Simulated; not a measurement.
Reaction (ligand exchange at the Sn–S bond): `C[S][SnH]([F])[F]` + HI → `[F][SnH]([F])[I]` + CH₃SH

Program: an electronic-structure code. Geometries: PBE0-D4/def2-TZVP. ΔE: electronic, gas phase. CCSD(T)/CBS is the MP2 limit (def2-TZVPP, def2-QZVPP) plus CCSD(T) − MP2 in def2-TZVPP, frozen cores. This one scheme is used for every species. DFT in def2-TZVPP. def2 core potentials past Kr. For I, Sn outer-core shells are correlated without core-valence functions, which leaves a few kJ/mol of doubt a bond. Each species was taken in one conformer, which may not be the lowest.

`C[S][SnH]([F])[F]`:

Cartesian coordinates in Å:
```
C 0.374 1.445 0.595
S 1.486 0.190 -0.122
Sn -0.126 -1.444 -0.629
F -1.111 -1.804 0.970
F -1.486 -0.609 -1.682
H -0.355 1.786 -0.138
H -0.126 1.063 1.483
H 1.017 2.279 0.876
H 0.325 -2.906 -1.351
```

HI:

Z-matrix (Å, degrees):
```
I
H 1 1.610
```

`[F][SnH]([F])[I]`:

Z-matrix (Å, degrees):
```
Sn
F 1 1.902
I 1 2.630 2 107.8
F 1 1.902 2 103.0 3 113.9
H 1 1.692 2 109.2 3 -130.2
```

CH₃SH:

Cartesian coordinates in Å:
```
C 0.249 0.423 0.023
S -1.060 -0.678 -0.557
H 0.184 0.590 1.098
H 0.095 1.374 -0.486
H 1.236 0.044 -0.241
H -0.704 -1.753 0.162
```

CCSD(T)/CBS gives -10.1 kcal/mol.

Another level gave -10.5 kcal/mol. Which?
A. RPA@PBE/def2-TZVPP
B. HF/def2-TZVPP
C. BHLYP-D4/def2-TZVPP
D. PBE/def2-TZVPP

C. BHLYP-D4 -10.5, PBE -9.4, HF/def2-TZVPP -12.5, RPA@PBE/def2-TZVPP -7.7 kcal/mol.

Largest T1 diagnostic among the species: 0.014.

Leaving LDA and LC-ωPBE aside and taking each functional with its dispersion term where it has one, the values, not all of them listed here, spread over 2.3 kcal/mol, from BHLYP-D4 to revPBE-D4. LDA lies +1.3 kcal/mol from PBE without D4. At CCSD(T), def2-SVP lies +0.9 kcal/mol from the extrapolated value and def2-TZVPP +1.9 kcal/mol. In def2-TZVPP, CCSD(T) changes the Hartree–Fock value by +4.3 kcal/mol (the triples alone add +0.6 kcal/mol) and MP2 changes it by +3.4 kcal/mol.

CCSD(T)/CBS has its own doubt, a few kJ/mol and more with outer-core shells, so smaller differences from it don't rank the levels.

Wall-clock times of runs on species here (2 to 9 atoms): revPBE-D4/def2-TZVPP single point (4 runs), 0.3 to 2.8 s each on 2 to 4 threads; PBE0-D4/def2-TZVPP single point (4 runs), 0.35 to 4.4 s each on 2 to 4 threads; CCSD(T)/def2-QZVPP single point (3 runs), 2.6 to 14 s each on 2 to 4 threads, plus one NVIDIA H100 GPU for one of the runs; PBE0-D4/def2-TZVP vibrational analysis (4 runs), 3.6 s to 1.8 min each on 2 to 4 threads, plus one NVIDIA H100 GPU for one of the runs. They ran on AMD EPYC 7R13 or Intel Xeon 6975P-C (where recorded). Some hosts and some GPUs were shared, so the times are rough. The program was a development build.
